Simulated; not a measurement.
A set of 12 reactions (group exchange), with CCSD(T)/CBS values in kJ/mol:

```tsv
reaction	ΔE
`[CH3][Al]([SH])[Br]` + `O=CCOCO` → `O[CH2][Al]([SH])[Br]` + `COCC=O`	80.4
`CBB([SiH3])Cl` + `OCF` → `CBC(O)F` + `[SiH3]BCl`	8.7
`O[SiH](O)F` + `CC[SiH](O)F` → `O[Si@H](F)C[Si@H](O)F` + CH₃OH	137.5
`C=C(F)[SeH]` + `C[CH]1[CH2][GeH2]1` → `[SeH][CH]1[CH2][GeH2]1` + `C=C(C)F`	-27.1
`N=[CH][GeH2][CH2]Cl` + `C#CNC` → `C#[C][GeH2][CH2]Cl` + `CNC=N`	-98.0
`O[SiH](O)/C=C\[SiH2]F` + `[BH2][GaH][CH3]` → `[BH2][GaH][CH2][SiH2]F` + `C=C[SiH](O)O`	-19.5
`[SiH3]C1[SiH2]S1` + `CC=[Se]` → `[SiH3]CC=[Se]` + `C1[SiH2]S1`	10.1
`[CH3][Zn][F]` + `COB(O)O` → `OB(O)[O][Zn][F]` + `CC`	-85.9
`C[CH2][Al]([OH])[F]` + `[ZnH2]` → `[OH][Al]([F])[ZnH]` + `CC`	-49.1
`O=CBF` + `NC(F)S` → `NC(F)(S)C=O` + `BF`	-8.5
`CB([SiH3])BCl` + `N[SiH2]F` → `N[SiH](F)BCl` + `CB[SiH3]`	24.9
`N=[C](O)[AlH2]` + `CBCN` → `CB[CH2][AlH2]` + `N=C(N)O`	-100.7
```

Isolated molecules relaxed with PBE0-D4/def2-TZVP; ΔE leaves out vibrations. CCSD(T)/CBS is the MP2 limit (def2-TZVPP, def2-QZVPP) plus CCSD(T) − MP2 in def2-TZVPP, frozen cores. This one scheme is used for every species. DFT in def2-TZVPP. For Br, Ga, Ge, Se outer-core shells are correlated without core-valence functions, which leaves a few kJ/mol of doubt a bond. Scalar relativity is left out up to krypton. Each species was taken in one conformer, which may not be the lowest.

Q: Give the mean, mean absolute and largest difference (level minus CCSD(T)/CBS, kJ/mol) for: PBE-D4, r2SCAN-D4, PBE0-D4, ωB97X-V, B2PLYP, PBE, r2SCAN, HF/def2-TZVPP, MP2/def2-TZVPP, SCS-MP2/def2-TZVPP, CCSD/def2-TZVPP, CCSD(T)/def2-TZVPP, HF/def2-QZVPP, SCS-MP2/def2-QZVPP. (Estimate.)

A: The calculation gave: 
```csv
level,mean,mean absolute,largest
PBE-D4,0.9,6.3,18.8
r2SCAN-D4,-0.1,5.5,-15.6
PBE0-D4,0.0,5.2,12.5
ωB97X-V,-0.2,2.8,7.9
B2PLYP,0.7,2.0,7.2
PBE,1.1,6.1,19.2
r2SCAN,-0.1,5.1,-15.2
HF/def2-TZVPP,-0.8,5.8,11.7
MP2/def2-TZVPP,-0.6,4.1,-8.7
SCS-MP2/def2-TZVPP,-0.2,2.4,-5.3
CCSD/def2-TZVPP,0.1,1.1,2.5
CCSD(T)/def2-TZVPP,0.0,1.2,3.0
HF/def2-QZVPP,-0.9,6.3,12.7
SCS-MP2/def2-QZVPP,-0.2,2.2,5.3
```

The largest T1 diagnostic in the set is 0.016, for `[ZnH2]` (customary mark 0.02).

CCSD(T)/CBS is a level of theory with its own doubt, and the functionals carry their triple-zeta basis error, so these figures describe this set and don't rank the functionals.

Wall-clock times of runs on species here (3 to 14 atoms): PBE-D4/def2-TZVPP single point (47 runs), 0.4 to 4.9 s each on 2 to 4 threads, plus one NVIDIA H100 GPU for 2 of the runs; wB97X-V/def2-TZVPP single point (47 runs), 0.95 to 15 s each on 2 to 4 threads, plus one NVIDIA H100 GPU for 2 of the runs; MP2/def2-QZVPP single point (37 runs), 4.3 to 54 s each on 2 to 4 threads, plus one NVIDIA H100 GPU for 2 of the runs; PBE0-D4/def2-TZVP vibrational analysis (33 runs), 2.1 s to 5 min each on 2 to 4 threads. They ran on various AMD EPYC, Arm Neoverse and Intel Xeon processors (where recorded). Some hosts and some GPUs were shared with other jobs. The program was a development build.
